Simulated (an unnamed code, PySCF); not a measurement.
Gas-phase reaction (SMILES): N[Si](N)(N)F + Cl (HCl) → N[Si](N)(N)Cl + F (HF); hydrogen chloride cleaves one Si-F bond, a model of a ligand-exchange step.

Each molecule is optimised on its own at B3LYP-D3(BJ)/def2-TZVP (unnamed code), one conformer each, not searched for the lowest. Correlated levels leave the core frozen unless marked. No spin-orbit coupling. No relativistic terms. CBS(X,Y): correlation extrapolated as X^-3; Hartree-Fock from the larger set. [CCSD(T)-MP2]/basis is that difference in the basis named. Thermal terms are rigid-rotor harmonic-oscillator values from B3LYP-D3(BJ) frequencies (unnamed code or PySCF) at 298.15 K and 1 atm. 1 Eh = 627.5095 kcal/mol.

```csv
species,"E, RI-MP2/CBS(cc-pV(T+d)Z,cc-pV(Q+d)Z)+[CCSD(T)-MP2]/cc-pV(T+d)Z (unnamed code) (Eh)","E, PBE/def2-TZVPD (unnamed code) (Eh)",H - E (Eh),G - E (Eh)
N[Si](N)(N)F,-556.77385,-557.06914,0.09094,0.05192
Cl (HCl),-460.37804,-460.62833,0.01000,-0.01120
N[Si](N)(N)Cl,-916.73908,-917.28456,0.08978,0.04656
F (HF),-100.39237,-100.39521,0.01259,-0.00713
```

### Question
Work out ΔE and ΔH, ΔG, ΔS and the equilibrium constant at 298.15 K at the first level, then ΔH at the second.

### Answer

1. ΔE = [(-916.73908) + (-100.39237)] - [(-556.77385) + (-460.37804)] = 0.02044 Eh = 12.8 kcal/mol at RI-MP2/CBS(cc-pV(T+d)Z,cc-pV(Q+d)Z)+[CCSD(T)-MP2]/cc-pV(T+d)Z.
2. The terms H - E add up to 0.00143 Eh, so ΔH = (0.02044 + (0.00143))×627.5095 = 13.7 kcal/mol.
3. The terms G - E add up to -0.00129 Eh, so ΔG = 12.0 kcal/mol, and ΔS = (0.00143 - (-0.00129))×627509.5/298.15 = 5.7 cal/(mol K).
4. log10 K = -ΔG/(RT ln 10) = -8.8, with RT ln 10 = 1.3642 kcal/mol.
5. At PBE/def2-TZVPD the same steps give ΔE = 11.1 and ΔH = 12.0 kcal/mol, a shift of -1.7 from the first level.
6. These values are not checked against measurement here, since the tables used lack a sound gas-phase enthalpy of formation for at least one species.
